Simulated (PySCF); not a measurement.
Isomers of C6H7F3, one GFN2-xTB conformer each. Single-point energies are computed at PBE0/pcSseg-1 (PySCF, gas phase, no added dispersion term), electronic only.

```tsv
SMILES	GFN2-xTB relative energy (kcal/mol)
C#C[C@H](CC)C(F)(F)F	1.7
C=C=C(C)CC(F)(F)F	0.0
```

Conformers: `[CH:1]#[C:2][C@H:3]([CH2:4][CH3:5])[C:6]([F:7])([F:8])[F:9]` with C2–C3–C4–C5 66°; `[CH2:1]=[C:2]=[C:3]([CH3:4])[CH2:5][C:6]([F:7])([F:8])[F:9]` with C2–C3–C5–C6 90°.

Problem. What does PBE0/pcSseg-1 give for the same structures?

Solution. 
```json
{"SMILES": "C=C=C(C)CC(F)(F)F", "PBE0/pcSseg-1 E (Eh)": "-531.72752", "PBE0/pcSseg-1 (kcal/mol)": "0.0", "GFN2-xTB (kcal/mol)": "0.0", "point group": "C1"}
{"SMILES": "C#C[C@H](CC)C(F)(F)F", "PBE0/pcSseg-1 E (Eh)": "-531.71473", "PBE0/pcSseg-1 (kcal/mol)": "8.0", "GFN2-xTB (kcal/mol)": "1.7", "point group": "C1"}
```

Both levels put the same isomer lowest. As drawn, the lower has cumulated double bonds and a C=C bond outside aromatic rings, which the higher lacks; the higher has a C≡C bond, which the lower lacks.

Problem. Which frontier levels, dipoles and rotational constants go with these structures?

Solution. 
```json
{"SMILES": "C=C=C(C)CC(F)(F)F", "HOMO (eV, PBE0/pcSseg-1)": "-7.41", "LUMO (eV)": "0.21", "dipole (D)": "2.28", "A, B, C (MHz)": "2579, 1103, 923.8"}
{"SMILES": "C#C[C@H](CC)C(F)(F)F", "HOMO (eV, PBE0/pcSseg-1)": "-8.29", "LUMO (eV)": "0.71", "dipole (D)": "2.39", "A, B, C (MHz)": "2109, 1358, 995.3"}
```

Of two timed runs behind this (PBE0/pcSseg-1 NMR shielding; inputs of 16 atoms), the shorter needed 45 s of wall time and the longer 53 s, on one thread of Arm Neoverse N1 or Intel Xeon Platinum 8488C. The hosts were shared with other jobs.
